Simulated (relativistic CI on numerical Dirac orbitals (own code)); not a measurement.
# Energy levels of Pu XLV

These numbers are calculated, not measured: Dirac-Coulomb-Breit CI, separate exchange-only KLI orbitals for each configuration, a model potential for QED, unscaled Slater integrals (own radial code, finite nucleus).

CI space (outside the closed core [Ar] 3d10): 4s²4p⁶4d¹⁰4f⁴, 4s²4p⁶4d¹⁰4f³5s, 4s²4p⁵4d¹⁰4f⁵, 4s²4p⁶4d¹⁰4f²5s², 4s4p⁶4d¹⁰4f⁵, 4s²4p⁶4d¹⁰4f²5s5p, 4s²4p⁶4d¹⁰4f³5d, 4s²4p⁶4d¹⁰4f²5p², 4s²4p⁶4d⁹4f³5s², 4s²4p⁶4d¹⁰4f³6s. Levels of other configurations are missing.

```tsv
No.	Configuration	Term	J	E (eV)	%	Next component (%)	Landé g	jj configuration (%)
41	4s²4p⁶4d¹⁰4f⁴	³H	4	40.8594	29	23 ¹G	1.003	4f5/2^2 4f7/2^2 (65)
42	4s²4p⁶4d¹⁰4f⁴	³M	10	41.1800	54	46 ¹N	1.047	4f5/2^2 4f7/2^2 (93)
43	4s²4p⁶4d¹⁰4f⁴	³H	4	42.5358	39	24 ³F	1.099	4f5/2^2 4f7/2^2 (96)
44	4s²4p⁶4d¹⁰4f⁴	³K	6	42.9433	39	38 ⁵G	1.084	4f5/2^2 4f7/2^2 (86)
45	4s²4p⁶4d¹⁰4f⁴	³H	5	43.9839	46	20 ¹H	1.027	4f5/2^2 4f7/2^2 (90)
46	4s²4p⁶4d¹⁰4f⁴	³I	5	44.2876	34	20 ⁵F	1.071	4f5/2^2 4f7/2^2 (58)
47	4s²4p⁶4d¹⁰4f⁴	³G	4	44.7475	54	17 ³H	1.031	4f5/2^2 4f7/2^2 (85)
48	4s²4p⁶4d¹⁰4f⁴	³G	3	44.7745	40	32 ³F	0.995	4f5/2^2 4f7/2^2 (84)
49	4s²4p⁶4d¹⁰4f⁴	³K	7	45.2839	56	29 ⁵I	1.045	4f5/2 4f7/2^3 (88)
50	4s²4p⁶4d¹⁰4f⁴	³F	2	45.6020	33	32 ⁵D	1.077	4f5/2^2 4f7/2^2 (83)
51	4s²4p⁶4d¹⁰4f⁴	⁵D	3	46.0353	32	28 ³F	1.134	4f5/2^2 4f7/2^2 (76)
52	4s²4p⁶4d¹⁰4f⁴	¹L	8	46.2884	34	34 ³K	1.061	4f5/2^2 4f7/2^2 (68)
53	4s²4p⁶4d¹⁰4f⁴	⁵D	0	47.1673	53	23 ¹S		4f5/2^2 4f7/2^2 (90)
54	4s²4p⁶4d¹⁰4f⁴	¹L	8	47.2618	40	27 ⁵I	1.072	4f5/2 4f7/2^3 (57)
55	4s²4p⁶4d¹⁰4f⁴	³K	7	47.8041	60	35 ³I	1.054	4f5/2^2 4f7/2^2 (93)
56	4s²4p⁶4d¹⁰4f⁴	³F	3	49.9076	44	25 ³D	1.091	4f5/2^2 4f7/2^2 (71)
57	4s²4p⁶4d¹⁰4f⁴	³H	5	49.9239	46	32 ³G	1.064	4f5/2^2 4f7/2^2 (71)
58	4s²4p⁶4d¹⁰4f⁴	¹I	6	50.0802	33	31 ³H	1.058	4f5/2^2 4f7/2^2 (75)
59	4s²4p⁶4d¹⁰4f⁴	³G	4	50.4915	38	21 ¹G	1.046	4f5/2^2 4f7/2^2 (61)
60	4s²4p⁶4d¹⁰4f⁴	³P	2	51.3279	42	23 ³F	1.266	4f5/2 4f7/2^3 (74)
61	4s²4p⁶4d¹⁰4f⁴	³D	1	51.4049	48	39 ³P	0.830	4f5/2 4f7/2^3 (81)
62	4s²4p⁶4d¹⁰4f⁴	³L	9	51.4175	71	29 ³M	1.076	4f5/2 4f7/2^3 (100)
63	4s²4p⁶4d¹⁰4f⁴	³G	4	51.4473	43	22 ³H	1.027	4f5/2 4f7/2^3 (61)
64	4s²4p⁶4d¹⁰4f⁴	³I	5	52.4474	29	15 ⁵F	1.077	4f5/2 4f7/2^3 (86)
65	4s²4p⁶4d¹⁰4f⁴	³H	6	52.5869	49	29 ³I	1.095	4f5/2 4f7/2^3 (72)
66	4s²4p⁶4d¹⁰4f⁴	³F	2	52.6231	35	27 ³P	1.099	4f5/2^2 4f7/2^2 (63)
67	4s²4p⁶4d¹⁰4f⁴	³F	3	52.6776	42	35 ³D	1.168	4f5/2 4f7/2^3 (84)
68	4s²4p⁶4d¹⁰4f⁴	³P	1	53.3807	46	36 ³D	1.111	4f5/2^2 4f7/2^2 (67)
69	4s²4p⁶4d¹⁰4f⁴	³I	7	55.1232	47	43 ¹K	1.055	4f5/2 4f7/2^3 (96)
70	4s²4p⁶4d¹⁰4f⁴	³H	4	55.3782	25	24 ³F	1.095	4f5/2 4f7/2^3 (54)
```

Energies count from the lowest computed level. Filled j subshells are mostly left out of the jj labels.

The mean weight of the leading LS term, summed over parents, in these 30 levels is 43 %, and that of the leading jj configuration (from the same eigenvectors) 78 %, so the LS labels are nominal.

At this charge energies of transitions that change n are usually good to better than 1 %, and those within a shell (Δn = 0) to a few per cent.

LS names give the leading component of a level, which can be under half, so a name can repeat, a term be missing and a line seem to break the LS rules.

Time and hardware: the calculation behind this took 2.6 s of wall time on one thread (processor not recorded).
